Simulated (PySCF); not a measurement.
Si(Cl)(F)2(SH) (ClF2HSSi), SMILES F[Si](F)(S)Cl. Atoms are numbered in the order given.

```xyz
6

F     -1.2540    -0.8121    -1.0430
Si    -0.2270     0.1049    -0.2221
F     -0.5062     1.6318    -0.6347
S      1.7094    -0.5277    -0.7526
Cl    -0.6250    -0.0415     1.7710
H      2.2950     0.3009     0.1426
```

The structure is a stationary point at r2SCAN-D4/def2-SVP. The values are those of a single conformer.

All values below come from HF/def2-TZVP (PySCF).

ESP charges are fitted to the potential on shells at 1.4 to 2.0 van der Waals radii. Atomic charges (e):

```tsv
atom	IAO	Mulliken	ESP fit	Löwdin	meta-Löwdin
F1	-0.57	-0.38	-0.14	-0.03	-0.54
Si2	1.66	1.13	0.42	-0.45	(withheld)
F3	-0.58	-0.38	-0.19	-0.04	-0.54
S4	-0.28	-0.29	-0.19	0.20	(withheld)
Cl5	-0.33	-0.26	-0.09	0.25	-0.30
H6	0.09	0.17	0.19	0.06	(withheld)
```

Task: Fill in the missing entries. (An estimate is asked for; the answer gives what the named calculation found.)

Result: 
- Si2, meta-Löwdin: 1.54
- S4, meta-Löwdin: -0.26
- H6, meta-Löwdin: 0.10

Computed Mayer and Wiberg (Löwdin basis) orders of the bonds:
```csv
bond,Mayer,Wiberg
F1–Si2,1.02,1.65
Si2–F3,1.01,1.65
Si2–S4,1.20,1.66
Si2–Cl5,1.15,1.84
S4–H6,0.93,1.00
```
